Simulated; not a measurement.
The numbers below are computed, except where a source is named.
Zr4+, configuration [Kr]. Code: a radial shooting solver on a logarithmic mesh with Libxc functionals. Model: scalar-relativistic Kohn-Sham, LDA (Slater exchange, Perdew-Wang correlation), spin-unpolarised, spherical densities, finite nucleus; Fermi nuclear charge, rms radius 4.2694 fm.

Unscreened Slater integrals over Kohn-Sham orbitals (hartree). Empty in this configuration: 4d.

integral,value
"F0(4p,4p)",0.68434
"F2(4p,4p)",0.36166
"F0(4p,4s)",0.71727
"G1(4p,4s)",0.48695
"F0(4p,3d)",0.88450
"F2(4p,3d)",0.20448
"G1(4p,3d)",0.066939
"G3(4p,3d)",0.064155
"F0(4p,3p)",0.88214
"F2(4p,3p)",0.20775
"G0(4p,3p)",0.053239
"G2(4p,3p)",0.062949
"F0(4p,4d)",0.59121
"F2(4p,4d)",0.29392
"G1(4p,4d)",0.36515
"G3(4p,4d)",0.22417
"F0(4s,4s)",0.75640
"F0(4s,3d)",0.96233
"G2(4s,3d)",0.081265
"F0(4s,3p)",0.95964
"G1(4s,3p)",0.075166
"F0(4s,4d)",0.61102
"G2(4s,4d)",0.26141
"F0(3d,3d)",2.0172
"F2(3d,3d)",0.98664
"F4(3d,3d)",0.62524
"F0(3d,3p)",1.9695
"F2(3d,3p)",0.95029
"G1(3d,3p)",1.1217
"G3(3d,3p)",0.70764
"F0(3d,4d)",0.70848
"F2(3d,4d)",0.12897
"F4(3d,4d)",0.055739
"G0(3d,4d)",0.043333
"G2(3d,4d)",0.047889
"G4(3d,4d)",0.035798
"F0(3p,3p)",1.9489
"F2(3p,3p)",0.97956
"F0(3p,4d)",0.70485
"F2(3p,4d)",0.12545
"G1(3p,4d)",0.030335
"G3(3p,4d)",0.028798
"F0(4d,4d)",0.52981
"F2(4d,4d)",0.27267
"F4(4d,4d)",0.18033

The run behind this took 1.6 s (wall time) on one thread (processor not recorded).
